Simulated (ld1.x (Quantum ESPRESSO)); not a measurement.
# radium TM: all-electron and pseudo phase curves

ld1.x (Quantum ESPRESSO) 7.5 input, shortened:

```
&input
   title='Ra', zed=88., rel=1, dft='REVPBE', iswitch=3,
   config='[Rn] 6d0 7s2 7p0'
 /
 &inputp
   pseudotype=2, tm=.true., lloc=-1, rcloc=4.00,
   nlcc=.true., new_core_ps=.true., rcore=1.10
 /
3
6S  1  0   2.00   0.00  2.85  2.85  0.0
6P  2  1   6.00   0.00  2.30  2.30  0.0
6D  3  2   0.00   0.00  4.10  4.10  0.0
 &test
   configts(1)='6s2 6p6 6d0 7s2 7p0'
 /
```

Occupied shells without a wave of their own: 7s. They enter only through the test configuration that unscreens the potential, and ld1.x also counts them in the model core charge.

The phase is arctan(r·u′/u) with u = r·R(r), unwrapped; energies in Ry, scanned from -5 to 5 Ry. A pole is an energy at which the radial function vanishes at the test radius. The pseudo phase is shifted by a multiple of π to meet the all-electron one at the reference energy, and phase errors are pseudo minus all-electron; the curves can meet again beyond the range given. Levels narrower than the energy grid can be missing from the lists of poles. n/a: not evaluated, since a narrow level or a reset projector energy made the automatic matching unsafe.

Question: For each channel, where are the poles, and over which energies does the pseudopotential scatter like the atom?

Answer:

| channel | radius (bohr) | reference energy (Ry) | poles, all-electron | poles, pseudo | unbroken range about the reference energy with phases within 0.05 rad | phase error 1 Ry above the reference energy (rad) |
| --- | --- | --- | --- | --- | --- | --- |
| s | 4.44 | -2.57 | 0.53, 3.82 | 1.16 | n/a | n/a |
| p | 4.44 | -1.22 | -1.19, 1.33, 4.92 | -1.19, 1.87 | below -0.3 | +0.061 |
| d | 4.44 | -0.09 | 0.24, 2.70 | 0.25, 3.23 | below 0.8 | +0.073 |

The potential misses its own reference levels by up to 1.0 eV. ld1.x takes every shell without a wave as core, so the model core holds the 7s electrons as well and exchange and correlation see them twice. This cancels in the reference configuration, but the file is broken for other ones, and its errors say nothing about a proper core correction.

Phases in the d channel:

```
E (Ry)  all-electron  pseudo
 -5.00         1.469   1.469
 -4.74         1.466   1.466
 -4.48         1.463   1.463
 -4.22         1.460   1.460
 -3.96         1.456   1.456
 -3.70         1.452   1.452
 -3.44         1.447   1.447
 -3.18         1.442   1.442
 -2.92         1.436   1.436
 -2.66         1.429   1.430
 -2.40         1.422   1.422
 -2.14         1.412   1.412
 -1.88         1.401   1.401
 -1.62         1.386   1.386
 -1.36         1.367   1.367
 -1.10         1.339   1.340
 -0.84         1.296   1.298
 -0.58         1.213   1.215
 -0.32         0.951   0.954
 -0.06        -0.882  -0.881
  0.20        -1.535  -1.530
  0.46        -1.694  -1.681
  0.72        -1.825  -1.793
  0.98        -2.060  -1.952
  1.24        -2.943  -2.361
  1.50        -4.166  -3.606
  1.76        -4.470  -4.285
  2.02        -4.584  -4.485
  2.28        -4.647  -4.577
  2.54        -4.690  -4.630
  2.80        -4.725  -4.667
  3.06        -4.757  -4.696
  3.32        -4.792  -4.721
  3.58        -4.835  -4.743
  3.84        -4.901  -4.766
  4.10        -5.035  -4.791
  4.36        -5.513  -4.821
  4.62        -7.083  -4.863
  4.88        -7.550  -4.931
```

The calculation behind this took 3.1 s (wall time) on one thread (processor not recorded).
